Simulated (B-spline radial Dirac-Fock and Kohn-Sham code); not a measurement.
# X-ray lines that fill the L2 vacancy in Bk⁵⁺

System: berkelium as Bk⁵⁺, [Rn] 5f6.

Input of the calculation (task.json; shells as n, l, electrons):

```json
{"items": [{
  "Z": 97,
  "q": 5,
  "cfg": [[1, 0, 2], [2, 0, 2], [2, 1, 6], [3, 0, 2], [3, 1, 6], [3, 2, 10], [4, 0, 2], [4, 1, 6], [4, 2, 10], [4, 3, 14], [5, 0, 2], [5, 1, 6], [5, 2, 10], [5, 3, 6], [6, 0, 2], [6, 1, 6]],
  "A": 247,
  "rrms": 5.8153,
  "do": ["binding", "quiet", "decay"],
  "holes": ["K", "L1", "L2", "L3", "M1", "M2", "M3", "M4", "M5", "N1", "N2", "N3", "N4", "N5", "N6", "N7"]
}]}
```

Launch: `python xray_run.py task.json out`

Method: independent-particle rates on relativistic LDA orbitals of the hole state (multipoles up to L = 3, Coulomb Auger matrix elements, transition energies from Dirac-Fock). Computed with a radial B-spline solver.

| line | multipole | energy (eV) | rate (s⁻¹) | share (%) |
| --- | --- | --- | --- | --- |
| Lη | E1 | 17815.3 | 1.77e+14 | 2.11 |
| L2-M3 | E2 | 19384.2 | 1.00e+13 | 0.119 |
| Lβ1 | E1 | 20014.2 | 6.31e+15 | 75.2 |
| Lγ5 | E1 | 22614.5 | 4.95e+13 | 0.590 |
| L2-N3 | E2 | 23115.2 | 3.15e+12 | 0.0375 |
| Lγ1 | E1 | 23410.2 | 1.49e+15 | 17.7 |
| L2-N6 | E2 | 23857.1 | 1.07e+13 | 0.128 |
| L2-O1 | E1 | 23965.6 | 1.36e+13 | 0.162 |
| Lγ6 | E1 | 24238.3 | 3.22e+14 | 3.83 |
| L2-P1 | E1 | 24321.5 | 3.07e+12 | 0.0366 |

The listed lines hold 100.0 % of the radiative rate. The radiative width is 5.52 eV in the length form and 5.67 eV in the velocity form; the two differ because the transition energies are not eigenvalue differences of the potential that gave the orbitals.
